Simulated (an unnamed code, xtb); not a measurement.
**Two structures of BGeH4Si**

Structure a: a doublet given by its coordinates. Structure b: a doublet given by its coordinates. Both are isolated molecules in the gas phase, relaxed with PBE0-D3(BJ)/def2-SVP.

a (Å):

```xyz
7

B     1.4780    1.3427   -2.8916
Ge    0.8529    1.3378   -1.0026
Si    2.3607   -0.2810   -1.9359
H     1.4915    1.6097   -4.0652
H     1.9817    2.2921   -2.1486
H     3.8465   -0.4349   -1.8786
H     1.7038   -1.6156   -2.0436
```

Close contacts (Å): B1–Ge2 1.99, B1–Si3 2.08, Ge2–Si3 2.40, B1–H4 1.20, B1–H5 1.31, Ge2–H5 1.87, Si3–H6 1.49, Si3–H7 1.49.

b (Å):

```csv
atom,x (Å),y (Å),z (Å)
B,2.5620,0.5936,-1.3483
Ge,3.1751,-0.7272,-2.8709
Si,1.2292,1.0808,-2.6170
H,1.4556,1.8804,-3.8562
H,-0.1531,0.5212,-2.5957
H,2.5240,0.2928,-0.1824
H,3.7193,0.8395,-1.8387
```

Close contacts (Å): B1–Ge2 2.11, B1–Si3 1.90, Ge2–Si3 2.67, B1–H6 1.20, B1–H7 1.28, Ge2–H7 1.95, Si3–H4 1.49, Si3–H5 1.49.

Energies in hartree; the thermal terms are from PBE0-D3(BJ)/def2-SVP harmonic frequencies (ideal gas, rigid rotor, one conformer each, 298.15 K, 1 atm) and include the zero-point energy:

```
                               a            b
E, CCSD(T)/def2-SVP  −2391.296555  −2391.298267
    E, MP2/def2-SVP  −2391.245306  −2391.246255
  E, MP2/def2-TZVPP  −2391.703198  −2391.702039
  zero-point energy      0.035901      0.036080
       H(298 K) − E      0.041922      0.042245
       G(298 K) − E      0.006937      0.006776
```

Q: Correct the CCSD(T) difference for the basis set by the MP2 change, then work out ΔE, ΔE₀, ΔH and ΔG for a → b in kcal/mol (1 Eh = 627.51 kcal/mol) and the equilibrium ratio [b]/[a].

A: 1. Differences b − a: CCSD(T) −0.001712, MP2 in the small set −0.000949, MP2 in the large set +0.001159 Eh.
2. ΔE = −0.001712 + (+0.001159 − (−0.000949)) = +0.000396 Eh = +0.25 kcal/mol.
3. ΔE₀ = ΔE + ΔZPE = +0.000396 + (+0.000179) Eh = +0.36 kcal/mol.
4. ΔH = ΔE + (+0.000323) Eh = +0.45 kcal/mol.
5. ΔG = ΔE + (−0.000161) Eh = +0.15 kcal/mol, so ΔS = (ΔH − ΔG)/T = +4.3 J/(mol K).
6. kT = 0.9442 mEh, so K = [b]/[a] = exp(−ΔG/kT) = exp(−0.25) ≈ 0.78.

The two are too close for this level to say which is favoured. An error of 1 kcal/mol in ΔG would change K by a factor of 5.4. Mirror images and further conformers aren't counted.

Other levels gave ΔE = 0.0 (PBE0-D3(BJ)/def2-SVP); −3.1 (HF/def2-SVP); −0.6 (MP2/def2-SVP); −1.1 (CCSD(T)/def2-SVP) kcal/mol. Open shells are spin-unrestricted. The correlated steps freeze 15 core orbitals; the filled d shell of Ge is correlated, in a basis made for valence electrons. Programs: unnamed code.

The unnamed code was a development build.
